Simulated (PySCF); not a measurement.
## Telling isomers of C$_{8}$H$_{12}$P$_{2}$ apart by NMR

Theory: shieldings: GIAO PBE0/pcSseg-1, coordinates at the GFN2-xTB level, in PySCF 2.14 (non-relativistic Hamiltonian, in vacuum, a single conformation, fast rotation and ring inversion assumed for equivalent nuclei).

Shifts are taken against calculated references (same method and geometry level): ¹H (σ = 31.72 ppm) and ¹³C (σ = 186.93 ppm) against TMS. Splittings of carbon signals by F and P are missing where no couplings were computed. Where no couplings were computed, multiplicities follow the n + 1 count of equivalent neighbours, and m marks all less simple cases (inequivalent or close neighbours, rings, F or P nearby). Shifts are as computed. Against solution values, carbons near 30 ppm lie about +3 ppm off and those near 130 ppm about +5 ppm. Of 1211 compounds with measured shifts, 218 miss one by over three times the rms of a fit or turn the order of signals round; such compounds aren't used in these exercises.

(1) Tabulate the signals of `CC(C)(C)c1cpcpc1`, `Cc1pccpc1C(C)C`, `Cc1pccc(C(C)C)p1`, `C#CP1CCP(C=C)CC1` and their relative energies.

(2) What is the quickest way to tell Cc1pccc(C(C)C)p1 from C#CP1CCP(C=C)CC1?

(3) What is the quickest way to tell CC(C)(C)c1cpcpc1 from Cc1pccc(C(C)C)p1?

(4) What is the quickest way to tell Cc1pccpc1C(C)C from Cc1pccc(C(C)C)p1?

## Answers

(1) 
```tsv
SMILES	carbon types	δC	δH	E rel. (kcal/mol)
CC(C)(C)c1cpcpc1	2×C 3×CH 3×CH3	192.0, 159.1, 158.4, 40.5, 33.3	10.79 (m, 1H), 9.43 (m, 2H), 1.46 (s, 9H)	1.4
Cc1pccpc1C(C)C	2×C 3×CH 3×CH3	195.0, 174.2, 166.0, 166.0, 37.6, 30.9, 28.3	9.71 (m, 1H), 9.48 (m, 1H), 3.57 (m, 1H), 3.08 (m, 3H), 1.64 (d, 6H)	4.6
Cc1pccc(C(C)C)p1	2×C 3×CH 3×CH3	221.7, 191.6, 163.6, 133.5, 43.1, 31.0, 27.8	9.34 (m, 1H), 8.24 (m, 1H), 3.41 (m, 1H), 3.36 (m, 3H), 1.41 (d, 6H)	0.0
C#CP1CCP(C=C)CC1	1×C 2×CH 5×CH2	151.7, 125.7, 100.0, 92.1, 26.6, 23.8	6.51 (m, 1H), 5.88 (m, 1H), 5.35 (m, 1H), 2.31 (m, 4H), 2.29 (m, 1H), 2.00 (m, 4H)	61.8
```

Energies are electronic energies at PBE0/pcSseg-1 on these geometries, without zero-point or thermal terms, each for the one conformer computed, which needn't be the lowest.

(2) Count the carbon signals: 7 against 6. The first has a substituted aromatic carbon (C) at 221.7 ppm, the second a terminal =CH2 carbon at 125.7 ppm. Their most deshielded carbons lie at 221.7 and 151.7 ppm. In the proton spectra the most deshielded non-exchanging signals are 9.34 (m, 1H) and 6.51 (m, 1H).

(3) Count the carbon signals: 5 against 7. The first has a quaternary sp3 carbon on an aromatic ring (C) at 40.5 ppm, the second a substituted aromatic carbon (C) at 221.7 ppm. Their most deshielded carbons lie at 192.0 and 221.7 ppm. In the proton spectra the most deshielded non-exchanging signals are 10.79 (m, 1H) and 9.34 (m, 1H).

(4) Both give the same number of carbon signals, with the same numbers of each carbon type, so the positions decide. The first has a substituted aromatic carbon (C) at 174.2 ppm, the second an aromatic CH at 133.5 ppm. Their most deshielded carbons lie at 195.0 and 221.7 ppm.

Time and hardware: 4 timed runs behind this (PBE0/pcSseg-1 NMR shielding; inputs of 22 atoms) needed 1.8 to 2.7 min of wall time each, on one thread of Arm Neoverse N1 (where recorded). Some hosts were shared with other jobs, which can slow a run.
